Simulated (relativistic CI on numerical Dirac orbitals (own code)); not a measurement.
One change at a time: Md⁹³⁺

Base calculation: Dirac-Coulomb-Breit CI, KLI orbitals optimised for each configuration, QED by a radiative potential, unscaled Slater integrals.

Configurations in the expansion (outside the closed core 1s2): 2s2.2p4, 2s.2p5, 2p6, 2s2.2p3.3s, 2s2.2p3.3p, 2s2.2p3.3d, 2p5.3s, 2p5.3p, 2p5.3d, 2s.2p4.3s, 2s.2p4.3p, 2s.2p4.3d, 2s2.2p3.4s, 2s2.2p3.4p, 2s2.2p3.4d, 2s2.2p3.4f, 2s2.2p2.3s2, 2s2.2p2.3s.3p, 2s2.2p3.5s, 2s2.2p2.3s.3d, 2s2.2p3.5p, 2s2.2p2.3p2, 2s2.2p3.5d, 2s2.2p3.5f, 2s2.2p3.5g, 2s2.2p2.3p.3d, 2s.2p4.4s, 2s.2p3.3s2, 2s2.2p2.3d2, 2s.2p4.4p, 2s.2p4.4d, 2s.2p4.4f, 2s.2p3.3s.3p, 2s.2p3.3s.3d, 2s.2p3.3p2, 2s.2p3.3p.3d. Levels of other configurations are missing.

The lowest level and the first level of each name with at least 55 % of one term (blank where a level has no safe partner in the second run):

| Level | Base (eV) | Shift (eV) |
| --- | --- | --- |
| 2s2.2p4 3P_2 | 0.0 | 0.0 |
| 2s2.2p4 1S_0 | 99.8 | +0.1 |
| 2s2.2p4 3P_1 | 6336.8 | +2.3 |
| 2s2.2p4 1D_2 | 6351.2 | +2.3 |
| 2s.2p5 3P°_2 | 7019.5 | +53.7 |
| 2s.2p5 1P°_1 | 7156.8 | +53.8 |
| 2s2.2p4 3P_0 | 12765.1 | +5.0 |
| 2s.2p5 3P°_0 | 13389.0 | +56.1 |
| 2s.2p5 3P°_1 | 13432.8 | +56.1 |
| 2p6 1S_0 | 14236.5 | +107.3 |
| 2s2.2p3.3p 3P_0 | 17899.0 | +9.7 |
| 2s2.2p3.3d 3P°_0 | 18013.2 | +13.9 |
| 2s2.2p3.3s 3D°_3 | 22117.3 | -2.9 |
| 2s2.2p3.3s 3S°_1 | 22117.4 | -2.9 |
| 2s2.2p3.3s 1D°_2 | 22133.6 | -2.9 |
| 2s2.2p3.3s 3P°_0 | 22215.4 | -2.7 |
| 2s2.2p3.3s 3P°_1 | 22218.1 | -2.8 |
| 2s2.2p3.3p 3D_1 | 22405.9 | +12.2 |
| 2s.2p4.3s 5P_3 | 22691.3 | +48.9 |
| 2s.2p4.3s 3P_2 | 22743.3 | +48.6 |
| 2s.2p4.3s 3S_1 | 22869.2 | +48.9 |
| 2s.2p4.3s 1S_0 | 22936.8 | +48.5 |

At this charge energies of transitions that change n are usually good to better than 1 %, and those within a shell (Δn = 0) to a few per cent.

One thing was changed in a second run, which moved the levels as shown. Which?
A. QED terms removed
B. configuration mixing switched off
C. Breit term removed

A. QED terms removed. QED shifts follow the density of s (and p1/2) electrons at the nucleus, so configurations move by their count of such electrons; where none moves, the smaller shifts of p3/2 electrons and of j = l + 1/2 against j = l − 1/2 set the pattern.

LS names give the leading component of a level, which can be under half, so a name can repeat, a term be missing and a line seem to break the LS rules.

Of two timed runs behind this, the shorter took 0.86 s of wall time and the longer 3 s, on one thread (processor not recorded).
